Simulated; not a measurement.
Reactions of Cl2GeH4OSi, SMILES `O[SiH](Cl)[GeH2][Cl]`.

Program: an electronic-structure code. Geometries: PBE0-D4/def2-TZVP. ΔE: electronic, gas phase. CBS: MP2 limit from def2 TZ/QZ plus the TZ coupled-cluster correction, frozen cores. This one scheme is used for every species. Functionals use def2-TZVPP. No spin–orbit coupling; open shells (•) take unrestricted orbitals. For Ge outer-core shells are correlated without core-valence functions, which leaves a few kJ/mol of doubt a bond. Scalar relativity is left out up to krypton. One conformer a species, not always the lowest.

```tsv
reaction	ωB97M-V (kcal/mol)	CCSD(T)/CBS(def2) (kcal/mol)
`O[SiH](Cl)[GeH2][Cl]` + H–F → `F[SiH](Cl)[GeH2][Cl]` + H₂O	-7.1	-7.0
`O[SiH](Cl)[GeH2][Cl]` + H₂O → `[OH][GeH2][SiH](O)Cl` + HCl	12.7	13.1
`O[SiH](Cl)[GeH2][Cl]` → `[Cl][GeH3]` + `O[Si]Cl`	32.0	35.4
`O[SiH](Cl)[GeH2][Cl]` → `[Cl][GeH2][Cl]` + `O[SiH]`	54.3	56.6
`O[SiH](Cl)[GeH2][Cl]` → `[Cl][GeH2]`• + `O[SiH]Cl`•	75.5	78.3
`O[SiH](Cl)[GeH2][Cl]` → `Cl[SiH](Cl)[O][GeH3]`	-15.6	-15.7
`O[SiH](Cl)[GeH2][Cl]` + `C[SiH](O)O` → `C[Si@@H](O)O[Si@H](O)Cl` + `[Cl][GeH3]`	-31.1	-30.3
`O[SiH](Cl)[GeH2][Cl]` + `N[SiH](O)Cl` → `O[Si@@H](Cl)N[Si@@H](O)Cl` + `[Cl][GeH3]`	-16.8	-16.1
`O[SiH](Cl)[GeH2][Cl]` + `N[SiH](O)F` → `O[Si@H](F)N[Si@H](O)Cl` + `[Cl][GeH3]`	-17.8	-17.1
`O[SiH](Cl)[GeH2][Cl]` + H₂ → `Cl[SiH2][GeH2][Cl]` + H₂O	20.4	19.2
```

Largest T1 diagnostic: 0.016, for `O[SiH]`.

Wall-clock times of runs on species here (2 to 14 atoms): PBE0-D4/def2-TZVPP single point (21 runs), 0.05 to 9.5 s each on 2 to 4 threads, plus one NVIDIA H100 GPU for 3 of the runs; PBE0-D4/def2-TZVP vibrational analysis (16 runs), 0.15 s to 2.5 min each on 2 to 4 threads. They ran on various AMD EPYC, Arm Neoverse and Intel Xeon processors (where recorded). Some hosts and some GPUs were shared, and the program was a development build.
